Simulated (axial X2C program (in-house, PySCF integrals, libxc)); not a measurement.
**The S pπ splitting in different molecules (EOM-IP-CCSD)**

Computed with an axial X2C code built on PySCF integrals: two-component X2C with atomic mean-field Coulomb and Gaunt terms, Dyall basis sets with cores contracted in-house.

The first pair of π-type roots with Ω = 1/2 and 3/2, reached by removing an electron from a closed-shell reference; vertical energies, inner shells frozen. Splitting means E(3/2) − E(1/2).

Basis sets: Al dyall-av3z, At dyall-acv3z, Au dyall-acv3z, Cd dyall-cv3z, Cs dyall-acv3z, Ga dyall-acv3z, H dyall-av3z, Mg dyall-cv3z, S dyall-av3z, Si dyall-v3z, Zn dyall-cv3z. Correlated electrons in EOM-CCSD (inner shells frozen, about 90 virtual spinors): SH⁻ 8, MgS 8, AlS⁻ 10, SiS 10, ZnS 18, GaS⁻ 20, CdS 18, CsS⁻ 16, AuS⁻ 18, AtS⁻ 14.

```
species  reference  R (Å)       main character  spinor gap ε(3/2) − ε(1/2), HF (cm⁻¹)
     SH        SH⁻  1.349   81% S pπ, 13% H pπ                                    500
   MgS⁺        MgS  2.139  82% S pπ, 10% Mg pπ                                    430
    AlS       AlS⁻  2.105  75% S pπ, 13% Al pπ                                    480
   SiS⁺        SiS  1.939  73% S pπ, 18% Si pπ                                    390
   ZnS⁺        ZnS  2.046  87% S pπ, 10% Zn pπ                                    500
    GaS       GaS⁻  2.131  76% S pπ, 12% Ga pπ                                    480
   CdS⁺        CdS  2.244   88% S pπ, 8% Cd pπ                                    490
    CsS       CsS⁻  2.839   87% S pπ, 9% Cs dπ                                    590
    AuS       AuS⁻  2.196  75% S pπ, 11% Au dπ                                    650
    AtS       AtS⁻  2.530  63% S pπ, 24% At pπ                                   5880
```

Task: Should these pairs be regular or inverted?

Result: Inverted: a hole in a filled π shell puts Ω = 3/2 lowest, with the sign opposite to the spinor gap.

EOM-IP-CCSD gives:

| species | IE Ω = 1/2 (eV) | IE Ω = 3/2 (eV) | splitting (cm⁻¹) | lowest root? |
| --- | --- | --- | --- | --- |
| SH | 2.337 | 2.290 | -380 | yes |
| MgS⁺ | 7.785 | 7.742 | -347 | yes |
| AlS | 3.451 | 3.408 | -346 | no |
| SiS⁺ | 10.589 | 10.545 | -351 | no |
| ZnS⁺ | 8.530 | 8.481 | -397 | yes |
| GaS | 3.216 | 3.175 | -327 | no |
| CdS⁺ | 8.180 | 8.118 | -498 | yes |
| CsS | 0.864 | 0.812 | -413 | no |
| AuS | 2.408 | 2.263 | -1168 | yes |
| AtS | 2.777 | 2.384 | -3167 | yes |

A small p share on a heavy partner can supply much of the splitting, and mixing of Ω = 1/2 with σ states shifts it further.

States that need a further excitation are missing; levels can be off by some tenths of an eV, splittings by less.

Timing: 10 timed runs behind this (inputs of 2 atoms) took 4.2 to 35 s of wall time each (median 11 s), on one thread of various Arm Neoverse and Intel Xeon processors. The hosts were shared with other jobs.
